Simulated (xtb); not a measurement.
Here is a job for xtb.
```
$ xtb mol.xyz --gfn 1 --chrg 1 --vomega --json

# file mol.xyz
11

O     -0.12196456    -0.11943116     1.32799784
C     -0.00798184    -0.01099008     0.06880575
C      0.07373480     1.28361169    -0.60229975
C      0.04849087    -1.25339967    -0.69585394
H     -0.32280816     2.10426178    -0.00494255
H      0.33273813    -2.09663446    -0.06823236
H     -0.40234208     1.26246429    -1.58195675
H      1.13051027     1.50223461    -0.79778580
H      0.69259699    -1.16845430    -1.56935464
H     -0.95587967    -1.46687807    -1.07995797
H     -0.18456204     0.70312382     1.85433503
```

Q: What does this run give for the vertical ionisation energy (with the method's empirical shift), vertical electron affinity (with the method's empirical shift)?

A: 
| Property | Value |
|---|---|
| vertical ionisation energy (with the method's empirical shift) | 18.22 eV |
| vertical electron affinity (with the method's empirical shift) | 6.22 eV |
